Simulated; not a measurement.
A set of 12 reactions (silylene extrusion), with CCSD(T)/CBS values in kJ/mol:

| reaction | ΔE |
| --- | --- |
| `[SiH3]O[SiH](Cl)Cl` → Cl₂ + `[SiH]O[SiH3]` | 582.8 |
| `C[SiH2][AsH]O` → `O[AsH2]` + `C[SiH]` | 262.0 |
| `C[Si@H](O)N[Si@@H](O)F` → `C[SiH](N)O` + `O[Si]F` | 230.0 |
| `C=C=C[SiH](C)F` → `C[Si]F` + `C=C=C` | 219.5 |
| `CO[SiH2][BH][AlH2]` → `[BH2][AlH2]` + `CO[SiH]` | 170.8 |
| `C=C=C[SiH](C)F` → `C=C=CF` + `C[SiH]` | 497.9 |
| `C[SiH2][SiH](N)O` → `C[SiH3]` + `N[Si]O` | 121.6 |
| `[SiH3][SiH2]Br` → SiH₄ + `[SiH]Br` | 192.6 |
| `C[Si@H](O)N[Si@@H](O)F` → `N[SiH](O)F` + `C[Si]O` | 267.6 |
| `OC([SiH3])([SiH3])S` → `OC([SiH3])S` + `[SiH2]` | 242.1 |
| `O[SiH2]N[SiH2][AlH2]` → `N[SiH2][AlH2]` + `O[SiH]` | 262.1 |
| `CBO[SiH](O)F` → `CBO` + `O[Si]F` | 252.2 |

Isolated molecules relaxed with PBE0-D4/def2-TZVP; ΔE leaves out vibrations. CCSD(T)/CBS adds triple-zeta CCSD(T) − MP2 to the extrapolated MP2 energy (def2 sets, frozen cores). This one scheme is used for every species. DFT in def2-TZVPP. B3LYP here is the variant with VWN-RPA as its local correlation; programs differ in this. For As, Br outer-core shells are correlated without core-valence functions, which leaves a few kJ/mol of doubt a bond. Scalar relativity is left out up to krypton. Each species was taken in one conformer, which may not be the lowest.

(1) Give the mean, mean absolute and largest difference (level minus CCSD(T)/CBS, kJ/mol) for: r2SCAN-D4, PBE0-D4, B3LYP-D4, ωB97M-V, B2PLYP, PBE, HF/def2-TZVPP, MP2/def2-TZVPP, SCS-MP2/def2-TZVPP, CCSD/def2-TZVPP, CCSD(T)/def2-TZVPP, SCS-MP2/def2-QZVPP, HF/CBS(def2), MP2/CBS(def2). (Estimate.)

The largest T1 diagnostic in the set is 0.016, for `O[SiH]` (customary mark 0.02).

CCSD(T)/CBS is a level of theory with its own doubt, and the functionals carry their triple-zeta basis error, so these figures describe this set and don't rank the functionals.

## Answers

(1) The program gave:
```tsv
level	mean	mean absolute	largest
r2SCAN-D4	15.1	15.1	20.5
PBE0-D4	6.6	8.0	14.6
B3LYP-D4	-9.6	9.6	-18.8
ωB97M-V	-9.5	9.5	-15.3
B2PLYP	-10.8	10.8	-13.7
PBE	-19.9	19.9	-37.0
HF/def2-TZVPP	-10.6	14.7	-36.5
MP2/def2-TZVPP	12.7	12.7	29.5
SCS-MP2/def2-TZVPP	0.6	4.0	7.3
CCSD/def2-TZVPP	-7.9	7.9	-15.4
CCSD(T)/def2-TZVPP	-5.9	5.9	-11.4
SCS-MP2/def2-QZVPP	4.4	5.5	11.5
HF/CBS(def2)	-10.5	14.6	-36.3
MP2/CBS(def2)	18.7	18.7	35.6
```

Wall-clock times of runs on species here (2 to 15 atoms): PBE0-D4/def2-TZVPP single point (32 runs), 0.25 to 4.8 s each on 2 to 4 threads, plus one NVIDIA H100 GPU for one of the runs; B97M-V/def2-TZVPP single point (24 runs), 0.65 to 14 s each on 2 to 4 threads; CCSD(T)/def2-TZVPP single point (32 runs), 0.35 s to 14 min each on 2 to 4 threads, plus one NVIDIA H100 GPU for 2 of the runs; PBE0-D4/def2-TZVP vibrational analysis (24 runs), 0.9 s to 3.2 min each on 2 to 4 threads. They ran on various AMD EPYC, Arm Neoverse and Intel Xeon processors (where recorded). Some hosts and some GPUs were shared, and the program was a development build.
